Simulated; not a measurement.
Computed with an electronic-structure code on PBE0-D4/def2-TZVP structures; ΔE is electronic, products minus reactants. CBS: MP2 limit from def2 TZ/QZ plus the TZ coupled-cluster correction, frozen cores. This one scheme is used for every species. DFT in def2-TZVPP. One conformer a species, not always the lowest.

Consider the formal hydrolysis of the Si–C bond: `C[Si]([SiH3])(Cl)Cl` + H₂O → `O[Si]([SiH3])(Cl)Cl` + CH₄.

`C[Si]([SiH3])(Cl)Cl`:

```xyz
11

C    -0.457   -1.585   -0.639
Si    0.097   -0.359    0.637
Si    0.316    1.848   -0.099
Cl   -1.256   -0.376    2.191
Cl    1.924   -0.964    1.375
H    -1.438   -1.305   -1.030
H     0.256   -1.619   -1.466
H    -0.528   -2.581   -0.197
H     1.318    1.909   -1.197
H     0.763    2.698    1.033
H    -0.994    2.335   -0.607
```

H₂O:

Z-matrix (Å, degrees):
```
O
H 1 0.960
H 1 0.960 2 105.1
```

`O[Si]([SiH3])(Cl)Cl`:

Z-matrix (Å, degrees):
```
Si
Si 1 2.329
Cl 1 2.055 2 110.7
O 1 1.628 2 109.0 3 121.2
Cl 1 2.055 2 110.7 3 -117.6
H 2 1.485 1 108.0 3 58.7
H 2 1.485 1 109.3 3 -61.0
H 2 1.485 1 109.3 3 178.3
H 4 0.960 1 119.1 2 179.8
```

CH₄:

```xyz
5

C     0.000    0.000    0.000
H    -0.499    0.718    0.651
H     0.698   -0.598    0.586
H     0.544    0.533   -0.779
H    -0.743   -0.653   -0.457
```

| species | PBE energy (Eh) |
| --- | --- |
| `C[Si]([SiH3])(Cl)Cl` | -1540.54123 |
| H₂O | -76.38007 |
| `O[Si]([SiH3])(Cl)Cl` | -1576.49455 |
| CH₄ | -40.46430 |

Work out ΔE.

ΔE = (-1576.49455) + (-40.46430) − (-1540.54123) − (-76.38007) = -0.03755 Eh = -98.6 kJ/mol. CCSD(T)/CBS gives -99.5 kJ/mol.

Largest T1 diagnostic among the species: 0.011.

In def2-TZVPP, CCSD(T) changes the Hartree–Fock value by +17.2 kJ/mol (the triples alone add +1.7 kJ/mol) and MP2 changes it by +17.1 kJ/mol. The D4 term adds +4.3 kJ/mol with B3LYP and +2.6 kJ/mol with PBE0; it sums over pairs of atoms, weighted by their polarisabilities, and B3LYP, whose exchange is more repulsive, gets the larger term.

B3LYP here is the variant with VWN-RPA as its local correlation; programs differ in this.

Wall times of runs on species here (3 to 11 atoms): PBE0-D4/def2-TZVPP single point (4 runs), 0.2 to 4.7 s each; PBE0-D4/def2-TZVP relaxation (4 runs), 0.8 to 33 s each; CCSD(T)/def2-TZVPP single point (4 runs), 0.3 s to 3.5 min each; PBE0-D4/def2-TZVP vibrational analysis (4 runs), 0.8 s to 3.2 min each. They ran on 2 to 4 threads of Intel Xeon at 2.6 GHz (where recorded). Some hosts were shared, and the program was a development build.
